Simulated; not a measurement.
All-electron atom: neutral copernicium in [Rn] 5f14 6d10 7s2 (a chosen configuration; the ground configuration is not known).

All-electron calculation, scalar-relativistic Kohn-Sham, PBE, spin-polarised, spherical densities, finite nucleus; Fermi nuclear charge, rms radius 6.07 fm (estimated from 0.836 A^(1/3) + 0.57 fm); hard spherical wall at 4 bohr. Program: a radial shooting solver on a logarithmic mesh with Libxc functionals.

Energy parts (eV):
part                       energy
total                 -1276450.98
kinetic                1689104.77
electron-nucleus      -3402546.39
Hartree                 455577.06
exchange-correlation    -18586.42

Orbitals (lengths in bohr, moments of r in powers of bohr; <r^-3> diverges for s and p1/2):
orbital  occ.  eigenvalue (eV)   <1/r>  <r^-3>       <r>      <r^2>
1s          2        -192141.1   187.1       -  0.009809  0.0001407
2s          2        -39103.51   44.17       -   0.04119   0.002044
2p          6        -29382.03   31.38  116100   0.04156   0.002131
3s          2        -10468.79   15.73       -    0.1076    0.01331
3p          6        -7875.329   12.28   30560    0.1173    0.01600
3d         10        -6298.941   11.04    2681    0.1083    0.01369
4s          2        -2979.318   6.875       -    0.2295    0.05948
4p          6        -2140.238   5.581    8871    0.2577    0.07541
4d         10        -1540.511   4.990   733.9    0.2662    0.08139
4f         14        -983.6857   4.629   172.2    0.2527    0.07360
5s          2        -763.3413   3.255       -    0.4531     0.2296
5p          6        -484.4325   2.657    2530    0.5246     0.3088
5d         10        -266.3996   2.268   184.7    0.5921     0.3969
5f         14         -67.1416   1.827   31.35    0.7100     0.5867
6s          2        -130.3047   1.476       -    0.9281     0.9598
6p          6         -56.1121   1.124   494.8     1.171      1.539
6d         10          -3.4974  0.7590   19.78     1.676      3.179
6f          0          26.7332  0.4700   1.340     2.440      6.350
7s          2          -4.1043  0.5795       -     2.145      5.007
7p          0          10.8987  0.5061   99.35     2.445      6.437
7d          0          30.8948  0.5549   14.05     2.468      6.850

The highest occupied level is 6d at -3.497 eV. The density falls to 0.001 e/bohr^3 at r = 3.64 bohr. Summed over all electrons, <r^2> = 70.14 bohr^2, which gives a Langevin (diamagnetic) susceptibility term of -55.6 x 10^-6 cm^3/mol.

The calculation behind this took 0.26 s of wall time on one thread (processor not recorded).
